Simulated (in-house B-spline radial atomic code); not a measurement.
Ionisation energies along the 45-electron series, configuration [Kr] 4d9, as differences of self-consistent energies. Dirac energy differences include first-order Breit, QED and recoil terms. NIST's values go from ground level to ground level; the uncertainty of those that are theory runs from under 0.1 % in few-electron ions to several per cent in heavy many-electron ones. Computed with a radial B-spline atomic code at the basis-set limit: Dirac-Hartree-Fock, average of the configuration, finite nuclei.

For ions that NIST doesn't list, the configuration is carried over from the isoelectronic series.

```csv
ion,configuration after,ionisation energy (eV),IE/(q+1)² (eV),Breit and QED recoil part (eV),tabulated value (eV),tabulated kind,computed minus tabulated (eV)
Bk52+,[Kr] 4d8,3187.0,1.1346,-2.5492,3154,tabulated theory,33
Cf53+,[Kr] 4d8,3295.5,1.1302,-2.6806,3261,tabulated theory,35
Es54+,[Kr] 4d8,3405.8,1.1259,-2.8164,3370,tabulated theory,36
Fm55+,[Kr] 4d8,3517.9,1.1218,-2.9566,3480,tabulated theory,38
Md56+,[Kr] 4d8,3631.8,1.1178,-3.1013,3592,tabulated theory,40
No57+,[Kr] 4d8,3747.5,1.114,-3.2506,3705,tabulated theory,43
Lr58+,[Kr] 4d8,?,?,?,?,tabulated theory,?
Rf59+,[Kr] 4d8,3984.4,1.1068,-3.5633,3938,tabulated theory,46
Db60+,[Kr] 4d8,4105.6,1.1034,-3.7268,4057,tabulated theory,49
Sg61+,[Kr] 4d8,4228.6,1.1,-3.8952,4178,tabulated theory,51
Bh62+,[Kr] 4d8,4353.4,1.0968,-4.0685,4301,tabulated theory,52
Hs63+,[Kr] 4d8,4480.0,1.0938,-4.247,4425,tabulated theory,55
Mt64+,[Kr] 4d8,?,?,?,?,tabulated theory,?
Ds65+,[Kr] 4d8,4738.9,1.0879,-4.6195,4680,tabulated theory,59
Rg66+,[Kr] 4d8,4871.0,1.0851,-4.8134,-,-,-
Cn67+,[Kr] 4d8,5005.0,1.0824,-5.0126,-,-,-
Fl69+,[Kr] 4d8,5278.6,1.0773,-5.4266,-,-,-
Mc70+,[Kr] 4d8,5418.1,1.0748,-5.6414,-,-,-
Lv71+,[Kr] 4d8,?,?,?,-,-,-
Ts72+,[Kr] 4d8,5702.8,1.0701,-6.0869,-,-,-
Og73+,[Kr] 4d8,5847.9,1.0679,-6.3177,-,-,-
```

Question: Fill in the row of Lr58+.

Answer: ionisation energy (eV): 3865.1; IE/(q+1)² (eV): 1.1103; Breit and QED recoil part (eV): -3.4046; tabulated value (eV): 3821; computed minus tabulated (eV): 44.

Question: Fill in the row of Mt64+.

Answer: ionisation energy (eV): 4608.5; IE/(q+1)² (eV): 1.0908; Breit and QED recoil part (eV): -4.4306; tabulated value (eV): 4551; computed minus tabulated (eV): 58.

Question: Fill in the row of Lv71+.

Answer: ionisation energy (eV): 5559.5; IE/(q+1)² (eV): 1.0724; Breit and QED recoil part (eV): -5.8615.

Where a p, d or f electron is removed, the computed value is a mean over both j, so it misses the tabulated one by a part of the spin-orbit splitting; averaging over terms and missing correlation add to the gap, relatively most at low charge.

Run times: 42 timed runs behind this took 0.37 to 2 s of wall time each (median 0.69 s), on one thread (processor not recorded).
